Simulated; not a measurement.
Values are calculated unless marked as measured or tabulated.
Species: V4+. Configuration: [Ne] 3p6 3d3 (not the ground configuration).

Code: a radial shooting solver on a logarithmic mesh with Libxc functionals. Model: Dirac Kohn-Sham, exchange-only B88, spin-unpolarised, spherical densities, finite nucleus; open shells fill j = l - 1/2 first; Fermi nuclear charge, rms radius 3.6002 fm.

Energy parts (Ry):
part                   energy
total             -1879.74620
kinetic            1901.43307
electron-nucleus  -4401.20066
Hartree             705.33358
exchange            -85.31218

Orbitals (lengths in bohr, moments of r in powers of bohr; r(max) is where P^2 peaks):
| orbital | occ. | eigenvalue (Ry) | <r> | r(max) |
|---|---|---|---|---|
| 1s1/2 | 2 | -399.0921 | 0.06642 | 0.04348 |
| 2s1/2 | 2 | -48.70270 | 0.3078 | 0.2554 |
| 2p1/2 | 2 | -41.78220 | 0.2717 | 0.2061 |
| 2p3/2 | 4 | -41.25750 | 0.2745 | 0.2084 |
| 3p1/2 | 2 | -7.20244 | 0.9582 | 0.8213 |
| 3p3/2 | 4 | -7.13398 | 0.9651 | 0.8273 |
| 3d3/2 | 3 | -4.12189 | 1.065 | 0.8084 |
| 3d5/2 | 0 | -4.11438 | 1.067 | 0.8100 |

The highest occupied level is 3d3/2 at -56.081 eV. Summed over all electrons, <r^2> = 11.42 bohr^2, which gives a Langevin (diamagnetic) susceptibility term of -9.05 x 10^-6 cm^3/mol. The density falls to 0.001 e/bohr^3 at r = 2.67 bohr. The electron density at the nucleus is 9779 e/bohr^3.

Run time: the run behind this took 0.07 s (wall time) on one thread (processor not recorded).
